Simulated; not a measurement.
Reactions of C3H7BO (`C=COBC`).

Gas-phase electronic energies from the program, PBE0-D4/def2-TZVP geometries. CBS: MP2 limit from def2 TZ/QZ plus the TZ coupled-cluster correction, frozen cores. Functionals use def2-TZVPP. Elements past krypton have def2 core potentials. For Ga, Se, Te outer-core shells are correlated without core-valence functions, which leaves a few kJ/mol of doubt a bond. Scalar relativity is left out up to krypton. One conformer a species, not always the lowest. Close contacts that the SMILES don't draw, and that count in the energies: S···B 2.13 Å in `CB[SiH](O)S`.

```csv
reaction,PBE-D4 (kJ/mol),CCSD(T)/CBS(def2) (kJ/mol)
`C=COBC` → `B/C(O)=C/C`,125,136
`C=COBC` + `N[SiH2]S` → `C=CS[SiH2]N` + `CBO`,-41,-40
`C=COBC` + `CCCS` → `CCCSC` + `BOC=C`,46,45
`C=COBC` + `OC[SiH](O)S` → `CB[SiH](O)S` + `C=COCO`,162,195
`C=COBC` + `C=C(N)[Te]C` → `CB[Te]C` + `C=COC(=C)N`,64,77
`C=COBC` + `C[SiH2]NCO` → `CBNCO` + `C=CO[SiH2]C`,-57,-57
`C=COBC` + `F[Si](F)(F)[SeH]` → `C=C[Se][Si](F)(F)F` + `CBO`,-32,-36
`C=COBC` + `CBCC` → `BOC=C` + `CCBCC`,55,51
`C=COBC` + `C=C[CH2][GaH2]` → `CB[CH2][GaH2]` + `C=COC=C`,121,131
```

Largest T1 diagnostic: 0.014, for `BOC=C`.

Wall-clock times of runs on species here: CCSD(T)/def2-TZVPP single point (24 runs), 11 s to 20 min each. They ran on 2 to 4 threads of various AMD EPYC, Arm Neoverse and Intel Xeon processors (where recorded), plus one NVIDIA H100 GPU for 2 of the runs. Some shared hosts and GPUs; development build.
